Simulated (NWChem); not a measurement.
System: InH₅O₂; SMILES of its parts O.[OH][InH2]

NWChem input:

```
start job
memory heap 200 mb stack 900 mb global 1100 mb
geometry units angstroms
  In     0.319143    -0.179776    -0.128664
  H      0.863554    -1.497560     0.762752
  H      1.310751     0.863912    -1.009014
  O     -1.615128    -0.148906    -0.587336
  H     -1.967011    -0.703114    -1.278477
  O     -0.563698     1.323042     1.460912
  H     -1.406049     0.942011     1.165417
  H     -0.570622     2.236191     1.149262
end
basis spherical
  * library def2-svp
end
ecp
  In library def2-ecp
end
dft
  xc xpbe96 cpbe96
  disp vdw 4
  iterations 150
end
driver
  maxiter 120
end
task dft optimize
dft
  grid fine
  convergence energy 1d-8 density 1d-7
end
task dft freq numerical
```

def2 effective core potentials on In; no spin-orbit coupling.

The level has its own optimisation; frequencies are unscaled. Brackets give each atom's bonded neighbours.

### Question
Give the results of this calculation. (PBE-D3(BJ)/def2-SVP with def2 effective core potentials on In.) Quantities: r H–In (Å); r In–O [In(HHOO)–O(HIn)] (Å); r In–O [In(HHOO)–O(HHIn)] (Å); r H–O [H(O)–O(HIn)] (Å); highest harmonic frequency (cm⁻¹); lowest (cm⁻¹); zero-point energy (kcal/mol).

### Answer
```yaml
r H–In (Å): 1.732
r In–O [In(HHOO)–O(HIn)] (Å): 2.123
r In–O [In(HHOO)–O(HHIn)] (Å): 2.372
r H–O [H(O)–O(HIn)] (Å): 0.976
highest harmonic frequency (cm⁻¹): 3722
lowest (cm⁻¹): 239
zero-point energy (kcal/mol): 30.5
```
